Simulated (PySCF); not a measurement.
CH3O2 (SMILES O=C[OH2+]), charge +1, singlet, at a GFN2-xTB geometry; CCSD/STO-3G in PySCF.

A correct input:

The PySCF input:
```python
from pyscf import gto, scf, cc

mol = gto.Mole()
mol.atom = '''
O 
C  1 1.541684
O  2 1.145723 1 117.375937
H  1 0.987140 2 113.958560 3 -8.260302
H  2 1.089633 3 136.674302 1 176.486386
H  1 0.982313 4 114.339225 2 141.288207
'''
mol.basis = 'sto-3g'
mol.charge = 1
mol.spin = 0
mol.verbose = 4
mol.build()

mf = scf.RHF(mol)
mf.kernel()

mycc = cc.CCSD(mf)
mycc.kernel()
print('E(CCSD) = %.10f' % mycc.e_tot)
```

It converges to -186.76670 Eh.

Edit:
```diff
 mf = scf.RHF(mol)
-mf.kernel()
```

Question: What happens when this is run?

Answer: The SCF wasn't run ahead of the correlated step. The program accepts it and gives the same energy as the correct input, -186.76670 Eh, so here the slip does no harm.

Edit:
```diff
 mf = scf.RHF(mol)
+mf.max_cycle = 2
 mf.kernel()
```

Question: What does the program do after this edit?

Answer: The correlated step ran on an unconverged SCF. The run doesn't converge: `SCF not converged.`.

Edit:
```diff
 mol.charge = 1
-mol.spin = 0
+mol.spin = 2
 mol.build()
-mf = scf.RHF(mol)
+mf = scf.UHF(mol)
 mf.kernel()
```

Question: What happens when this is run?

Answer: The spin was typed as 2, another state of the same parity. The run ends without an error, but with the wrong result: -186.54458 Eh against -186.76670 Eh for the correct input (139.4 kcal/mol). Signs: electrons (alpha, beta) 13, 11 in place of 12, 12; <S^2> 2.01 in place of 0.00.
